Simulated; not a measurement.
Minus the highest occupied eigenvalue as an estimate of the ionisation energy, Tb40+ to Tb59+. The LB94 potential has the -1/r tail that LDA and GGA lack but no energy functional. All-electron calculation, non-relativistic Kohn-Sham, LB94 model potential, spin-polarised, spherical densities, point nucleus; open shells are filled with parallel spins first (spin-orbit coupling, left out, can overturn this in heavy ions); relativity is left out, which matters for an element this heavy. Program: a radial shooting solver on a logarithmic mesh with Libxc functionals.

| species | configuration | HOMO | -e(HOMO) (eV) | <r> (bohr) | IE, NIST (eV) | kind |
|---|---|---|---|---|---|---|
| Tb40+ | [Ar] 3d7 | 3d down | 3067.3 | 0.205 | 3078 | theory |
| Tb41+ | [Ar] 3d6 | 3d down | 3175.7 | 0.204 | 3189 | theory |
| Tb42+ | [Ar] 3d5 | 3d up | 3309.0 | 0.202 | 3300 | theory |
| Tb43+ | [Ar] 3d4 | 3d up | 3421.9 | 0.200 | 3458 | theory |
| Tb44+ | [Ar] 3d3 | 3d up | 3536.0 | 0.198 | 3573 | theory |
| Tb45+ | [Ar] 3d2 | 3d up | 3651.1 | 0.196 | 3698 | theory |
| Tb46+ | [Ar] 3d1 | 3d up | 3767.3 | 0.195 | 3814 | theory |
| Tb47+ | [Ar] | 3p | 4088.2 | 0.224 | 4139 | theory |
| Tb48+ | [Ne] 3s2 3p5 | 3p down | 4190.2 | 0.223 | 4242 | theory |
| Tb49+ | [Ne] 3s2 3p4 | 3p down | 4292.7 | 0.221 | 4355 | theory |
| Tb50+ | [Ne] 3s2 3p3 | 3p up | 4412.4 | 0.220 | 4460 | theory |
| Tb51+ | [Ne] 3s2 3p2 | 3p up | 4517.0 | 0.219 | 4760 | theory |
| Tb52+ | [Ne] 3s2 3p1 | 3p up | 4622.0 | 0.217 | 4877 | theory |
| Tb53+ | [Ne] 3s2 | 3s | 4836.3 | 0.229 | 5103 | theory |
| Tb54+ | [Ne] 3s1 | 3s up | 4941.8 | 0.228 | 5217 | theory |
| Tb55+ | [Ne] | 2p | 11543.8 | 0.0825 | 11673 | theory |
| Tb56+ | [He] 2s2 2p5 | 2p down | 11818.8 | 0.0819 | 11957 | theory |
| Tb57+ | [He] 2s2 2p4 | 2p down | 12091.7 | 0.0814 | 12272 | theory |
| Tb58+ | [He] 2s2 2p3 | 2p up | 12436.2 | 0.0808 | 12563 | theory |
| Tb59+ | [He] 2s2 2p2 | 2p up | 12719.7 | 0.0803 | 13658 | theory |

Reference values: NIST Atomic Spectra Database (exp. = measured, semi-emp. = semi-empirical, theory = theoretical value adopted there). Relativity is left out here, which matters for elements this heavy. Open shells are spherical and high-spin; term and fine-structure splittings are not resolved. For the highly charged ions the gap to NIST does not measure LB94 alone. Relativity, which these runs lack, binds the s electron of Tb54+ more strongly by about 230 eV (Dirac minus Schroedinger energy of a one-electron ion with the same level; inner penetration adds to it), while NIST minus -e(HOMO) is 275.22 eV. Steps in the NIST column where removal passes from j = l + 1/2 to j = l - 1/2 have no counterpart in these runs.

Timing: 20 timed runs behind this took 0.04 to 0.08 s of wall time each (median 0.06 s), on one thread (processor not recorded).
